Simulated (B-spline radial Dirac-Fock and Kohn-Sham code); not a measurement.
# Binding energies of Th at several levels of theory

System: the Th atom, configuration [Rn] 6d2 7s1 7p1 (not the ground configuration).

The density-functional columns are spherical, spin-unpolarised Dirac-Kohn-Sham results without Breit or QED terms: −ε is minus the orbital energy of the initial state and ΔSCF the difference of two total energies. The reference in the last column comes from Dirac-Fock (average of configuration) total-energy differences with a finite nucleus, the Breit interaction including its frequency dependence, and self-energy and vacuum-polarisation corrections. All numbers are from an atomic code on a B-spline grid, in eV; a selection of levels is shown. For the 1s level of heavy atoms much of the gap between ΔSCF and the reference is the Breit and QED part, -681.2 eV here; for other levels the error of the functional can be larger.

```
     level    LDA −ε  LDA ΔSCF  Dirac-Fock
    K (1s)  109584.2  110326.6    109652.1
   L1 (2s)   20303.3   20445.2     20487.5
L2 (2p1/2)   19587.9   19773.6     19702.5
L3 (2p3/2)   16158.9   16304.9     16309.9
   M1 (3s)    5088.3    5131.4      5201.3
M2 (3p1/2)    4758.3    4805.0      4847.6
M3 (3p3/2)    3973.1    4013.4      4063.5
M4 (3d3/2)    3436.9    3485.7      3502.8
M5 (3d5/2)    3275.6    3322.2      3344.2
   N1 (4s)    1279.0    1298.3      1346.1
N2 (4p1/2)    1130.5    1149.9      1187.4
N3 (4p3/2)     927.9     945.6       983.5
N4 (4d3/2)     687.7     705.5       728.8
N5 (4d5/2)     650.2     667.5       691.1
N6 (4f5/2)     334.8     352.6       354.6
N7 (4f7/2)     325.2     342.8       345.4
   O1 (5s)     282.9     292.7       308.2
O2 (5p1/2)     226.1     235.5       245.6
O3 (5p3/2)     179.4     188.0       199.3
O4 (5d3/2)     95.89     103.6       104.2
O5 (5d5/2)     89.02     96.52       97.35
P2 (6p1/2)     30.65     35.23       34.76
P3 (6p3/2)     22.69     26.86       26.61
 P4,5 (6d)      4.22      7.30        6.13
   Q1 (7s)      5.35      7.83        6.70
 Q2,3 (7p)      2.01      3.83        3.19
```

Values without a named source are computed, but for edge energies of neutral atoms, which are taken from tables.
